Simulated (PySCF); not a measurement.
One of the candidates below gave these computed data.

All candidates are C6H8FNS.

- 1H NMR: chemical shifts (computed TMS as zero) by class: 3.40 (1 H), 2.55 (1 H), 2.53 (1 H), 2.05 (1 H), 2.00 (1 H), 1.98 (1 H), 1.81 (1 H), 1.71 (1 H) ppm [GIAO PBE0/pcSseg-1]
- Dipole: 5.08 D [PBE0/pcSseg-1]
- NMR, other nuclei: isotropic shieldings of nuclei other than C and H, by class: -48 (1 N), 338 (1 F), 371 (1 S) ppm [GIAO PBE0/pcSseg-1]
- Rotational structure: rotational constants A, B, C: 2.338, 1.171, 0.987 GHz [GFN2-xTB]
- 13C NMR: chemical shifts (computed TMS as zero) by class: 121.0 (1 C), 93.3 (1 C), 42.7 (1 C), 34.1 (1 C), 30.0 (1 C), 24.6 (1 C) ppm [GIAO PBE0/pcSseg-1]

The electronic properties come from PySCF, for the isolated species, density fitting. Levels stand in brackets. The structure is a single GFN2-xTB conformer in the gas phase; no vibrational or solvent corrections. NMR classes are plain means over equivalent atoms (diastereotopic ones count apart unless rotation or inversion swaps them), as if these changed places fast.

**Question.** Which candidate is it?
A. `CNc1c(F)csc1C`
B. `CS/C(=C/F)[C@@H](C)C#N`
C. `N#C[C@]1(F)CCCCS1`

**Answer.** C. It is `N#C[C@]1(F)CCCCS1`. Numbering: `[N:1]#[C:2][C@:3]1([F:4])[CH2:5][CH2:6][CH2:7][CH2:8][S:9]1`. Its formula, C6H8FNS, gives 3 degrees of unsaturation: 1 ring and 2 π bonds in the structure found. 6 carbons fall into 6 classes; from least to most shielded: nitrile carbon [C2] (121.0 ppm), sp3 C–F carbon [C3] (93.3 ppm), ring CH2 carbon [C5] (42.7 ppm), ring sp3 carbon bound to sulfur [C8] (34.1 ppm), ring CH2 carbon [C7] (30.0 ppm), ring CH2 carbon [C6] (24.6 ppm). Hydrogen classes from least to most shielded: 1 H on an sp3 carbon bound to sulfur, C8 (3.40 ppm), 1 H on an sp3 carbon bound to sulfur, C8 (2.55 ppm), 1 H on a ring CH2 carbon, C5 (2.53 ppm), 1 H on a ring CH2 carbon, C5 (2.05 ppm), 1 H on a ring CH2 carbon, C7 (2.00 ppm), 1 H on a ring CH2 carbon, C6 (1.98 ppm), 1 H on a ring CH2 carbon, C6 (1.81 ppm), 1 H on a ring CH2 carbon, C7 (1.71 ppm). The other shieldings belong to: -48 ppm, nitrile nitrogen [N1]; 338 ppm, alkyl fluorine [F4]; 371 ppm, sulfide sulfur [S9]. The optimised geometry has point group C1 and is an asymmetric top.

The others, at the same levels:
- `CNc1c(F)csc1C` fails: its computed 13C shifts are 158.0 (1 C), 138.1 (1 C), 115.4 (1 C), 108.7 (1 C), 34.1 (1 C), 15.1 (1 C) ppm, 1H shifts are 6.37 (1 H), 3.21 (3 H), 2.53 (1 H), 2.18 (3 H) ppm and rotational constant A is 1.994 GHz (against 2.338 GHz).
- `CS/C(=C/F)[C@@H](C)C#N` fails: its computed 13C shifts are 149.9 (1 C), 131.0 (1 C), 124.0 (1 C), 29.1 (1 C), 20.3 (1 C), 19.1 (1 C) ppm, 1H shifts are 6.11 (1 H), 2.53 (1 H), 2.20 (3 H), 1.59 (3 H) ppm and rotational constant A is 2.013 GHz (against 2.338 GHz).

Each candidate is one conformer, not necessarily the lowest. The conformers computed, where there is a choice (atom-mapped SMILES and torsion angles):
- `[CH3:1][NH:2][c:3]1[c:4]([F:5])[cH:6][s:7][c:8]1[CH3:9]`: C1–N2–C3–C4 32°
- `[CH3:1][S:2]/[C:3](=[CH:4]/[F:5])[C@@H:6]([CH3:7])[C:8]#[N:9]`: C1–S2–C3–C4 -3°, S2–C3–C6–C7 115°

The conformers of `N#C[C@]1(F)CCCCS1` aren't listed.

Cost: 3 timed runs behind this (PBE0/pcSseg-1 NMR shielding; inputs of 17 atoms) needed 24 to 44 s of wall time each, on one thread of Arm Neoverse V1 (where recorded). Some hosts were shared, so the times are rough.
